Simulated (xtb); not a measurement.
C₃H₉OSi, charge +1, singlet, at a GFN2-xTB geometry (a state made from the parent by changing its charge); GFN1-xTB with GBSA(toluene) run with xtb.

Input for xtb:
```
$ xtb mol.xyz --gfn 1 --chrg 1 --gbsa toluene --json

# file mol.xyz
14

C      2.19090176    -0.87142099     0.22398018
O      1.08955479     0.01458566     0.21356373
Si    -0.45273702     0.16136378    -0.04972448
C     -0.92834794     1.93863892     0.29234479
C     -1.51413006    -1.28016632    -0.61479733
H      2.20341066    -1.48596167    -0.67462738
H      2.13813902    -1.50946644     1.10565763
H      3.09467653    -0.26486022     0.26786336
H     -1.37996895     2.40672912    -0.58092587
H     -1.65873895     2.00819984     1.09705599
H     -0.05426394     2.52734936     0.57817808
H     -1.41579209    -2.13699941     0.05622657
H     -1.22447893    -1.62162649    -1.61135523
H     -2.57164617    -1.02145209    -0.65960617
```

Output, abridged:

```
   ID    Z sym.   atoms
    1    6 C      1, 4, 5
    2    8 O      2
    3   14 Si     3
    4    1 H      6-14

           -------------------------------------------------
          |                Calculation Setup                |
           -------------------------------------------------

           -------------------------------------------------
          |                 G F N 1 - x T B                 |
           -------------------------------------------------

      * Solvation model:               GBSA
        Solvent                        toluene
        Parameter file                 internal GFN1-xTB/GBSA
        Dielectric constant                7.0000E+00
        Reference state                gsolv [1 M gas/solution]
        Free energy shift                  4.2288E-03 Eh       2.6536E+00 kcal/mol
        Temperature                        2.9815E+02 K
        Density                            8.6700E-01 kg/L
        Solvent mass                       9.2140E+01 g/mol
        Interaction kernel             Still
        Born radius scaling (c1)           1.5977E+00
        Born radii integrator          GBOBC
        Born offset                        5.3290E-02 a0       1.0070E-01 AA
        H-bond correction              false
        Ion screening                  false
        Surface tension                    1.0000E-05 Eh       1.5569E+01 dyn/cm
        Grid points                               230 per atom

          ...................................................
          :                      SETUP                      :
          :.................................................:
          :  # basis functions                  44          :
          :  # atomic orbitals                  43          :
          :  # shells                           29          :
          :  # electrons                        30          :
          :  # halogen bonds                     0          :
          :  max. iterations                   250          :
          :  Hamiltonian                  GFN1-xTB          :
          :  restarted?                      false          :
          :  GBSA solvation                   true          :
          :  PC potential                    false          :
          :  electronic temp.          300.0000000     K    :
          :  accuracy                    1.0000000          :
          :  -> integral cutoff          0.2500000E+02      :
[...]
         :: total energy             -17.426881766590 Eh    ::
[...]
     2O    -0.33925 -0.40184   1.624  4.715  0.000
     3Si    0.60828  0.49337   1.284  1.261  0.846
     4C    -0.10755 -0.21434   1.001  3.106  0.000
     5C    -0.11131 -0.21842   1.005  3.106  0.000
     6H     0.05900  0.11893   0.941  0.000  0.000
     7H     0.06143  0.12136   0.939  0.000  0.000
     8H     0.06233  0.12261   0.938  0.000  0.000
     9H     0.09714  0.15209   0.903  0.000  0.000
    10H     0.09770  0.15267   0.902  0.000  0.000
    11H     0.10044  0.15665   0.900  0.000  0.000
    12H     0.10273  0.15732   0.897  0.000  0.000
    13H     0.10357  0.15813   0.896  0.000  0.000
    14H     0.09404  0.14852   0.906  0.000  0.000

Wiberg/Mayer (AO) data.
largest (>0.10) Wiberg bond orders for each atom

 ---------------------------------------------------------------------------
     #   Z sym  total        # sym  WBO       # sym  WBO       # sym  WBO
 ---------------------------------------------------------------------------
     1   6 C    3.852 --     6 H    0.985     7 H    0.983     8 H    0.982
                             2 O    0.858
     2   8 O    2.497 --     3 Si   1.561     1 C    0.858
     3  14 Si   4.188 --     2 O    1.561     5 C    1.100     4 C    1.100
     4   6 C    3.995 --     3 Si   1.100    11 H    0.922     9 H    0.919
                            10 H    0.919     5 C    0.102
     5   6 C    3.996 --     3 Si   1.100    14 H    0.929    12 H    0.915
                            13 H    0.913     4 C    0.102
     6   1 H    0.999 --     1 C    0.985
     7   1 H    1.000 --     1 C    0.983
     8   1 H    1.005 --     1 C    0.982
     9   1 H    0.989 --     4 C    0.919
    10   1 H    0.989 --     4 C    0.919
    11   1 H    0.990 --     4 C    0.922
    12   1 H    0.988 --     5 C    0.915
    13   1 H    0.987 --     5 C    0.913
    14   1 H    0.990 --     5 C    0.929
 ---------------------------------------------------------------------------

Topologies differ in total number of bonds
Writing topology from bond orders to xtbtopo.mol

 dipole moment from electron density (au)
     X       Y       Z
  -0.8951  -0.2942  -0.2393  total (Debye):    2.471

           -------------------------------------------------
          | TOTAL ENERGY              -17.426881766590 Eh   |
          | GRADIENT NORM               0.029137762065 Eh/α |
          | HOMO-LUMO GAP               4.956822750448 eV   |
           -------------------------------------------------

normal termination of xtb
```
